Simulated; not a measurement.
Isomers of C$_{2}$H$_{6}$SSi$_{2}$, relaxed with PBE0-D4/def2-TZVP; electronic energies, one conformer each and not always the lowest. Functionals use def2-TZVPP; CBS adds triple-zeta CCSD(T) − MP2 to the MP2 limit of def2-TZVPP and def2-QZVPP.

Question: Order them by energy at frozen-core CCSD(T)/CBS, lowest first. (An estimate is asked.)
A. `C#C[SiH2]S[SiH3]`
B. `C=C1[SiH2][SiH2]S1`
C. `[SiH3]C#CS[SiH3]`
D. `[SiH3][SiH]1C=CS1`

Answer: A (0.0 kcal/mol), B (2.6 kcal/mol), D (5.9 kcal/mol), C (23.8 kcal/mol).

Question: How do MP2/CBS(def2), HF/CBS(def2), PBE0-D4, B2PLYP place them (kcal/mol, against `C#C[SiH2]S[SiH3]`)? (Best estimate.)

Answer: the program gave:
| isomer | MP2/CBS(def2) | HF/CBS(def2) | PBE0-D4 | B2PLYP |
| --- | --- | --- | --- | --- |
| `[SiH3][SiH]1C=CS1` | 7.9 | 13.1 | -2.6 | 6.7 |
| `C=C1[SiH2][SiH2]S1` | 4.9 | 10.2 | -6.2 | 3.3 |
| `[SiH3]C#CS[SiH3]` | 23.8 | 22.8 | 21.5 | 20.8 |

Wall-clock times of runs on species here (11 atoms): PBE0-D4/def2-TZVPP single point (4 runs), 3.3 to 4.1 s each; CCSD(T)/def2-TZVPP single point (4 runs), 1.9 to 2.8 min each. They ran on 4 threads of Arm Neoverse V1 or Arm Neoverse V2. The hosts were shared with other jobs. The program was a development build.
